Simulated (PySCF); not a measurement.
A PySCF script (with the pyscf-properties extension) for the NMR shieldings of SMILES C([SiH3])S[SiH](Br)Br, CH₆Br₂SSi₂, on a GFN2-xTB geometry:

```python
import basis_set_exchange as bse
import numpy as np
from pyscf import gto, dft
from pyscf.prop import nmr

atoms = """
Si   -1.774730    0.089242   -0.658353
C    -0.801983   -0.581729    0.841560
S     0.756712   -1.418755    0.385313
Si    2.009629    0.205505   -0.167485
Br    4.091133   -0.526300   -0.156428
Br    1.862895    1.873920    1.286162
H    -1.883500   -0.995798   -1.629981
H    -3.063624    0.547987   -0.157015
H    -1.002950    1.198932   -1.228057
H    -0.566738    0.188917    1.575043
H    -1.369990   -1.357066    1.353641
H     1.744344    0.774458   -1.470427
"""
names = dict.fromkeys(["Si", "C", "S", "Br", "H"], "pcSseg-1")
basis = {el: gto.basis.parse(bse.get_basis(n, elements=[el], fmt="nwchem")) for el, n in names.items()}
mol = gto.M(atom=atoms, basis=basis, charge=0, verbose=0)
mf = dft.RKS(mol, xc="PBE0")
mf.grids.level = 2
mf.grids.alignment = dft.numint.BLKSIZE   # the property module wants whole blocks of grid points
mf.conv_tol = 1e-9
mf.kernel()

calc = nmr.RKS(mf)   # GIAO
C = mf.mo_coeff
Co = C[:, mf.mo_occ > 0]
resp = mf.gen_response(singlet=True, hermi=2)
def vind(x):   # induced exchange potential for any number of trial vectors
    d = np.einsum("pi,xij,qj->xpq", C, 2 * x.reshape(-1, C.shape[1], Co.shape[1]), Co, optimize=True)
    return np.einsum("xpq,pi,qj->xij", resp(d - d.transpose(0, 2, 1)), C, Co, optimize=True).ravel()
mo1, _ = nmr.rhf.solve_mo1(calc, with_cphf=vind)
sigma = calc.kernel(mo1)
for i, s in enumerate(sigma):   # ppm
    print("%2d %-2s %9.2f" % (i, mol.atom_pure_symbol(i), np.trace(s) / 3))
```

Task: Give the expected output.

Result: 
```
 0 Si    419.47
 1 C     175.48
 2 S     584.63
 3 Si    309.10
 4 Br   2471.09
 5 Br   2462.52
 6 H      27.81
 7 H      27.66
 8 H      27.73
 9 H      29.39
10 H      29.74
11 H      24.79
```

These numbers come from an equivalent density-fitted implementation of the same equations, which agrees with the script to about 0.01 ppm for H and up to a few tenths of a ppm for heavy atoms, so last digits may differ.

Relativistic effects, spin–orbit coupling among them, are left out; they matter for Br and for the light atoms bonded to it.

Size and cost of the density-fitted run: 201 basis functions, 53 s wall time on 1 thread of an Arm Neoverse V1, shared host; peak memory 0.93 GiB.
